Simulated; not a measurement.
C2H6BClGe (`ClC1[BH][GeH2][CH2]1`). Charge 0, multiplicity 1.

Cartesian coordinates in Å:
```
Cl 0.313 2.019 -0.643
C 0.899 0.579 0.388
B 0.845 0.044 -1.093
Ge -0.991 -0.814 -0.611
C -0.291 -0.025 1.105
H 1.765 0.945 0.939
H 1.708 0.034 -1.911
H -2.323 -0.248 -1.133
H -1.126 -2.347 -0.500
H 0.076 -0.841 1.737
H -0.875 0.655 1.724
```

Q: What are the harmonic wavenumbers in cm⁻¹ at PBE0-D4/def2-TZVP (finite differences of forces, unscaled)? (Estimate.)

A: The calculation gave: 143, 269, 277, 433, 438, 528, 547, 553, 657, 701, 760, 803, 866, 873, 950, 1013, 1051, 1143, 1157, 1262, 1428, 2122, 2137, 2680, 3066, 3137, 3141.

Q: Is this a minimum?

A: Yes, all 27 modes are real.

Q: Give the ideal-gas thermochemistry at 298.15 K and 1 bar (rigid rotor, harmonic oscillator; point group C1, symmetry number 1).

A: Zero-point energy 192.2 kJ/mol; H(298) − E = 211.1 kJ/mol; entropy 332.9 J/(mol·K), of which translation 171.3, rotation 115.0, vibration 46.6; G(298) − E = 111.8 kJ/mol.

Wall-clock times of runs on this molecule (11 atoms): PBE0-D4/def2-TZVP relaxation, 55 s; PBE0-D4/def2-TZVP vibrational analysis, 3.5 min. They ran on 4 threads of Arm Neoverse V1 (where recorded). Some hosts were shared, so the times are rough. The program was a development build.
